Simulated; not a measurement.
The mean radii <r> (bohr) of the occupied orbitals of an atom or ion are listed with their occupations. Calculated with a radial shooting solver on a logarithmic mesh with Libxc functionals: Dirac Kohn-Sham, PBE, spin-unpolarised, spherical densities, point nucleus.

orbital  occ.      <r>
1s1/2       2  0.01319
2s1/2       2  0.05386
2p1/2       2  0.04343
2p3/2       4  0.05354

Name the element and its charge. Open shells, if any, are shared by 2j + 1.

Answer. Z = 94, plutonium, charge +84: Pu84+ in [Ne]. The 1s radius gives Z: for a bare nucleus <r> = (2 gamma + 1)/(2Z) with gamma = sqrt(1 - (Z/c)^2), 0.01306 bohr for Z = 94, and screening makes it slightly larger (0.01319 here). The occupations add up to 10, and the charge is Z minus that.

The calculation behind this took 0.06 s of wall time on one thread (processor not recorded).
